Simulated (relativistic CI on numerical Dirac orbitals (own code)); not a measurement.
# Radial parameters of Hs96+

These numbers are calculated, not measured: Dirac-Coulomb-Breit CI, separate exchange-only KLI orbitals for each configuration, model QED (radiative potential, 1s self-energy scaled to tabulated hydrogen-like ionisation energies), unscaled Slater integrals (own radial code, finite nucleus).

Slater integrals F^k, G^k are unscaled and averaged over j, outside the closed core [Ne]; ζ comes from projecting the Hamiltonian with its Breit term on Σ l·s of the shell.

- 3s3p: G^1(3s,3p) = 1.1084e+06, ζ(3p) = 1.3386e+07 cm⁻¹; <r>(3s) = 0.1068, <r^2>(3s) = 0.0132, <r>(3p) = 0.1106, <r^2>(3p) = 0.01437 (bohr units).
- 3p²: F^2(3p,3p) = 847670, ζ(3p) = 1.339e+07 cm⁻¹; <r>(3p) = 0.1106, <r^2>(3p) = 0.01438 (bohr units).
- 3s3d: G^2(3s,3d) = 770630, ζ(3d) = 1.5153e+06 cm⁻¹; <r>(3s) = 0.1068, <r^2>(3s) = 0.01321, <r>(3d) = 0.1014, <r^2>(3d) = 0.01186 (bohr units).

Averages of the first 10 configurations, taken without configuration mixing, which lowers the lowest level and can move excited configurations by several eV; other configurations of the list can lie among them:

```tsv
Configuration	Parity	States	Average energy above the lowest level (eV)
3s²	even	1	5.0
3s3p	odd	12	1944.1
3p²	even	15	3922.7
3s3d	even	20	3384.8
3d²	even	45	6784.7
3p3d	odd	60	5346.4
3p4s	odd	12	10481.0
3s4s	even	4	8510.9
3d4s	even	20	11903.7
3s4p	odd	12	9311.4
```

Time and hardware: the calculation behind this needed 0.45 s (wall time) on one thread (processor not recorded).
